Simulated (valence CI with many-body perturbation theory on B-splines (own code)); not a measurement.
**Rg30+: M1 decay**

Level of theory: relativistic CI+MBPT: three valence electrons over a frozen Dirac-Fock core [Xe] 4f14 5d10, radial functions for each j: 7 s, 7 p, 7 d, 7 f, 4 g, 2 h, with the one-electron correlation potential Σ1, the two-electron term Σ2, the three-electron term Σ3, Breit, model QED; selected CI, second order for the rest, scaled by the run's own slope (own B-spline code, finite nucleus).

The last digits are not significant, and no measured levels were compared; by estimate large intervals hold to a few tenths of a per cent, small ones and those within an open d or f shell to about a per cent. Excitations out of the core, of the other parity, are not computed and may begin above about 158 eV (a cautious bound); beyond it only levels of the ground parity were kept, without lifetimes. The start configuration was taken from a lighter ion of the sequence.

Lines 51 to 100 of 120 in falling wavelength, among levels below 1270300 cm⁻¹, chosen from the decays that carry over 1 % of a level's rate. Wavelengths and rates use the calculated energies. Weak lines are less certain than strong ones. Lines between different terms over intervals too small for the method are left out, as are lines whose strength nearly cancels. Where a level lies close to another of its J and parity, the split of strength between their lines is uncertain.

Levels are named by their leading jj configuration (3d3/2^4 stands for four electrons in 3d with j = 3/2), which in mixed levels can hold well under half, so a name can repeat and another be missing. Letters in brackets count levels of one name in rising energy.

```
λ vac (nm)                       Upper                       Lower  Type   A (s⁻¹)  Branch %
     164.8   (5f5/2^2 5f7/2) J=3/2 [b]             (5f5/2^3) J=5/2    M1  1.21e+03      86.9
     164.8   (5f5/2 5f7/2^2) J=7/2 [a]   (5f5/2^2 5f7/2) J=7/2 [a]    M1  1.35e+03      17.9
     163.2       (5f5/2 5f7/2^2) J=1/2   (5f5/2^2 5f7/2) J=3/2 [b]    M1  3.76e+03      75.3
     162.6       (5f5/2 5f7/2^2) J=1/2       (5f5/2^2 5f7/2) J=1/2    M1  4.88e+02       9.8
     158.4   (5f5/2 5f7/2^2) J=7/2 [a]   (5f5/2^2 5f7/2) J=5/2 [a]    M1  4.66e+03      62.1
     156.9   (5f5/2 5f7/2^2) J=5/2 [a]   (5f5/2^2 5f7/2) J=7/2 [b]    M1  7.64e+02      13.0
     156.4  (5f5/2 5f7/2^2) J=13/2 [b]  (5f5/2^2 5f7/2) J=11/2 [b]    M1  1.14e+03      39.7
     156.2      (5f5/2 5f7/2^2) J=15/2      (5f5/2^2 5f7/2) J=13/2    M1  2.56e+03      57.5
     154.0      (5f5/2 6s^2) J=5/2 [a]   (5f5/2^2 5f7/2) J=7/2 [c]    M1  1.08e+03       3.7
     153.9  (5f5/2 5f7/2 6s) J=5/2 [a]          (5f5/2^2 6s) J=3/2    M1  3.54e+03       1.3
     153.7   (5f5/2 5f7/2^2) J=9/2 [b]   (5f5/2^2 5f7/2) J=7/2 [b]    M1  4.71e+03      52.6
     153.0  (5f5/2 5f7/2^2) J=11/2 [a]      (5f5/2^2 5f7/2) J=13/2    M1  3.80e+02       7.6
     147.9   (5f5/2 5f7/2^2) J=3/2 [a]   (5f5/2^2 5f7/2) J=3/2 [a]    M1  6.28e+03      74.2
     147.7   (5f5/2^2 5f7/2) J=7/2 [c]   (5f5/2^2 5f7/2) J=7/2 [a]    M1  3.38e+02       8.2
     146.7   (5f5/2 5f7/2^2) J=3/2 [a]   (5f5/2^2 5f7/2) J=5/2 [a]    M1  9.53e+02      11.3
     144.7   (5f5/2 5f7/2^2) J=3/2 [b]   (5f5/2^2 5f7/2) J=3/2 [b]    M1  2.18e+03       8.4
     144.3   (5f5/2 5f7/2^2) J=9/2 [a]   (5f5/2^2 5f7/2) J=9/2 [a]    M1  5.41e+03      61.0
     144.3   (5f5/2 5f7/2^2) J=3/2 [b]       (5f5/2^2 5f7/2) J=1/2    M1  4.17e+03      16.1
     143.7   (5f5/2 5f7/2^2) J=3/2 [b]   (5f5/2^2 5f7/2) J=5/2 [b]    M1  1.16e+03       4.5
     142.9  (5f5/2 5f7/2 6s) J=9/2 [a]          (5f5/2^2 6s) J=7/2    M1  4.21e+03       7.7
     142.6   (5f5/2^2 5f7/2) J=7/2 [c]   (5f5/2^2 5f7/2) J=5/2 [a]    M1  5.11e+02      12.5
     142.4             (5f7/2^3) J=9/2  (5f5/2 5f7/2^2) J=11/2 [a]    M1  1.20e+03       6.8
     141.1  (5f5/2 5f7/2^2) J=13/2 [a]  (5f5/2^2 5f7/2) J=11/2 [a]    M1  9.07e+03      91.9
     139.0   (5f5/2 5f7/2^2) J=7/2 [a]   (5f5/2^2 5f7/2) J=9/2 [a]    M1  9.92e+01       1.3
     139.0      (5f5/2 6s^2) J=5/2 [a]   (5f5/2 5f7/2^2) J=7/2 [a]    M1  5.73e+02       2.0
     137.5             (5f7/2^3) J=9/2   (5f5/2 5f7/2^2) J=7/2 [a]    M1  3.15e+03      17.8
     137.0   (5f5/2^2 5f7/2) J=9/2 [a]             (5f5/2^3) J=9/2    M1  3.82e+03      99.3
     136.7   (5f5/2 5f7/2^2) J=5/2 [b]   (5f5/2^2 5f7/2) J=3/2 [b]    M1  2.00e+03       7.5
     135.8   (5f5/2 5f7/2^2) J=5/2 [b]   (5f5/2^2 5f7/2) J=5/2 [b]    M1  4.30e+03      16.1
     135.3  (5f5/2 5f7/2^2) J=13/2 [b]      (5f5/2^2 5f7/2) J=15/2    M1  4.27e+02      14.8
     134.3   (5f5/2 5f7/2^2) J=5/2 [a]   (5f5/2^2 5f7/2) J=7/2 [a]    M1  1.42e+03      24.1
     134.3  (5f5/2 5f7/2^2) J=11/2 [a]   (5f5/2^2 5f7/2) J=9/2 [a]    M1  3.16e+03      63.1
     132.7             (5f7/2^3) J=9/2   (5f5/2 5f7/2^2) J=9/2 [a]    M1  4.03e+03      22.8
     132.0   (5f5/2 5f7/2^2) J=9/2 [b]   (5f5/2^2 5f7/2) J=7/2 [a]    M1  5.22e+02       5.8
     131.0   (5f5/2 5f7/2^2) J=5/2 [a]   (5f5/2^2 5f7/2) J=3/2 [a]    M1  1.70e+03      28.8
     130.4            (5f7/2^3) J=15/2  (5f5/2 5f7/2^2) J=13/2 [a]    M1  7.49e+03      72.0
     130.1   (5f5/2 5f7/2^2) J=5/2 [a]   (5f5/2^2 5f7/2) J=5/2 [a]    M1  6.03e+02      10.2
     129.4   (5f5/2^2 5f7/2) J=5/2 [b]             (5f5/2^3) J=3/2    M1  1.67e+03      44.1
     129.0       (5f5/2^2 5f7/2) J=1/2             (5f5/2^3) J=3/2    M1  2.93e+03      97.8
     128.7   (5f5/2^2 5f7/2) J=3/2 [b]             (5f5/2^3) J=3/2    M1  6.70e+01       4.8
     128.5      (5f5/2 5f7/2^2) J=17/2      (5f5/2^2 5f7/2) J=15/2    M1  2.51e+03      95.7
     123.5   (5f5/2 5f7/2^2) J=9/2 [c]   (5f5/2^2 5f7/2) J=9/2 [b]    M1  1.10e+03      13.2
     121.8   (5f5/2 5f7/2^2) J=5/2 [b]   (5f5/2^2 5f7/2) J=7/2 [b]    M1  1.85e+03       6.9
     120.8       (5f5/2 5f7/2^2) J=1/2   (5f5/2^2 5f7/2) J=3/2 [a]    M1  4.30e+02       8.6
     119.2  (5f5/2 5f7/2^2) J=11/2 [b]      (5f5/2^2 5f7/2) J=13/2    M1  4.27e+02       8.0
     118.9   (5f5/2 5f7/2^2) J=9/2 [a]  (5f5/2^2 5f7/2) J=11/2 [a]    M1  1.00e+03      11.3
     118.8   (5f5/2^2 5f7/2) J=7/2 [a]             (5f5/2^3) J=9/2    M1  9.00e+02      90.6
     116.3   (5f5/2 5f7/2^2) J=7/2 [b]   (5f5/2^2 5f7/2) J=5/2 [b]    M1  3.37e+03      44.9
     114.4  (5f5/2 5f7/2^2) J=13/2 [b]      (5f5/2^2 5f7/2) J=13/2    M1  1.16e+03      40.2
     112.3   (5f5/2 5f7/2^2) J=9/2 [c]  (5f5/2^2 5f7/2) J=11/2 [b]    M1  1.53e+03      18.4
```

Timing: the calculation behind this took 2.2 min of wall time on one thread of Intel Xeon at 2.3 GHz. The host was shared, so the time is rough.
